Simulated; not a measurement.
C₂H₉GaN, that is [Ga(NMe2)H3]- with one electron fewer. Total charge 0; doublet. Geometry PBE-D4/def2-SVPD, that of the charge -1 singlet; atoms count from 1.

Cartesian coordinates in Å:
```
Ga 1.466 -0.918 0.417
N -0.118 -0.090 -0.424
C -0.053 1.327 -0.644
C -1.393 -0.472 0.113
H -0.840 1.675 -1.367
H 0.934 1.614 -1.062
H -0.206 1.948 0.292
H -1.437 -1.569 0.276
H -1.643 0.017 1.104
H -2.237 -0.199 -0.579
H 2.740 -0.445 -0.466
H 1.205 -2.517 0.385
H 1.581 -0.372 1.955
```

**Question.** Estimate the Mulliken populations from the PBE0/def2-TZVPD orbitals of the program.

**Answer.** 
```
atom  charge (e)  spin (α − β)
 Ga1        0.19         -0.02
  N2        0.31          0.80
  C3       -0.74         -0.04
  C4       -0.74         -0.04
  H5        0.25          0.03
  H6        0.25          0.00
  H7        0.27          0.06
  H8        0.25          0.00
  H9        0.27          0.06
 H10        0.25          0.03
 H11       -0.20          0.00
 H12       -0.20          0.00
 H13       -0.14          0.13
```
Mulliken values depend strongly on the basis. With diffuse functions, as here, like atoms can get unlike values, and bond orders can come out too low or too high.

**Question.** Where does the spin sit?

**Answer.** Summed by element: Ga -0.02, N 0.80, C -0.09, H 0.31, of 1 unpaired in all. Largest on single atoms: N2 0.80, H13 0.13, H7 0.06.

**Question.** And the Mayer bond orders between heavy atoms (over 0.3)?

**Answer.** Ga1–N2 0.71 (1.97 Å); N2–C3 0.96 (1.43 Å); N2–C4 0.96 (1.43 Å).
